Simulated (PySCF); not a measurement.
PySCF input:

```python
from pyscf import gto, scf, dft

mol = gto.M(
    atom='''
    C    -0.90460423   -0.84732698    0.11065920
    C    -1.06018108    0.61470875   -0.21602431
    C     0.15747036    0.12761119    0.49611742
    N     1.44757121    0.09578820   -0.26068901
    H    -0.71084687   -1.52651156   -0.71038905
    H    -1.48809910   -1.27667292    0.91219987
    H    -1.75324154    1.21500696    0.35544829
    H    -0.96997087    0.90861000   -1.25450300
    H     0.33551045    0.37797384    1.53179942
    H     1.91776843    1.00575094   -0.23487798
    H     2.08906113   -0.60397470    0.12480599
    H     1.29070966   -0.14065778   -1.24417437
    ''',
    basis='def2-tzvpd',
    charge=1,
    spin=0,
    verbose=4,
)

mf = scf.RHF(mol).density_fit(auxbasis='def2-universal-jkfit')
mf.conv_tol = 1e-9
mf.max_cycle = 100
mf.max_memory = 1500
mf.kernel()
if not mf.converged:
    mf = mf.newton()
    mf.kernel(mf.make_rdm1())
mf.analyze()
```

**Question.** Predict the final energy.

**Answer.** -172.51457 Eh (HF/def2-TZVPD).
